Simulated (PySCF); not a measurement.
Cl₃Pb (SMILES [Cl][Pb-]([Cl])[Cl]), charge -1, singlet, geometry from GFN2-xTB (such geometries of metal compounds can be far from the true shape) (core potentials on Pb).

Here is a job for PySCF.
```python
from pyscf import gto, scf, dft

mol = gto.Mole()
mol.atom = '''
    Pb   -0.003618    0.007159    0.424086
    Cl    2.271127   -0.563430   -0.653220
    Cl   -0.648528    2.226126   -0.725219
    Cl   -1.605147   -1.697227   -0.667150
'''
mol.basis = 'def2-tzvp'
mol.ecp = {'Pb': 'def2-tzvp'}
mol.charge = -1
mol.spin = 0
mol.verbose = 4
mol.build()

mf = dft.RKS(mol)
mf.xc = 'pbe'
mf = mf.density_fit(auxbasis='def2-universal-jkfit')
mf.kernel()
```

Problem. What total energy does DF-PBE/def2-TZVP (PySCF) give?

Solution. -1573.250531 Ha

Problem. What HOMO energy does DF-PBE/def2-TZVP give?

Solution. -1.96 eV

Problem. Give the number of basis functions at the level DF-PBE/def2-TZVP.

Solution. 161

Problem. What is the computed HOMO-LUMO gap (DF-PBE/def2-TZVP)?

Solution. 4.14 eV

Problem. Predict the nuclear repulsion energy from DF-PBE/def2-TZVP.

Solution. 343.6573 Eh

Problem. What Mulliken (on the basis functions themselves) charges in atom order does DF-PBE/def2-TZVP give?

Solution. Pb1 0.68, Cl2 -0.56, Cl3 -0.56, Cl4 -0.56
